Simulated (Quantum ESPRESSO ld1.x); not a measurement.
Fr9+, configuration [Xe] 4f14 5d10.

Calculated with ld1.x of Quantum ESPRESSO 7.5: non-relativistic Kohn-Sham, LDA (Slater exchange, VWN5 correlation), spin-unpolarised, spherical densities, point nucleus; relativity is left out, which matters for an element this heavy.

Energy parts (eV):
total: -610948.88
kinetic: 610772.43
electron-nucleus: -1442489.72
Hartree: 231246.76
exchange-correlation: -10478.34

Orbitals (lengths in bohr, moments of r in powers of bohr; <r^-3> diverges for s and p1/2):
orbital  occ.  eigenvalue (eV)      <r^2>  <r^-3>
1s          2       -89457.924  0.0004043       -
2s          2       -15400.168   0.006237       -
2p          6       -14874.685   0.004585   23600
3s          2        -3868.265    0.03796       -
3p          6        -3613.813    0.03473    5268
3d         10        -3137.062    0.02643   951.9
4s          2        -1007.741     0.1749       -
4p          6         -893.098     0.1768    1316
4d         10         -679.860     0.1788   215.6
4f         14         -386.997     0.1782   52.76
5s          2         -288.305     0.7767       -
5p          6         -246.145     0.8605   290.8
5d         10         -173.765      1.113   38.36

The highest occupied level is 5d at -173.76 eV. Summed over all electrons, <r^2> = 24.13 bohr^2, which gives a Langevin (diamagnetic) susceptibility term of -19.1 x 10^-6 cm^3/mol. Virial ratio -V/T = 2.00029. For comparison, the ionisation energy in NIST's Atomic Spectra Database is 179 eV (theoretical). In exact Kohn-Sham theory the highest level is minus the ionisation energy, but local and semilocal functionals leave it too shallow, through self-interaction and a potential that decays too fast; potentials with the right tail come closer.

Run time: the run behind this took 1.1 s (wall time) on one thread (processor not recorded).
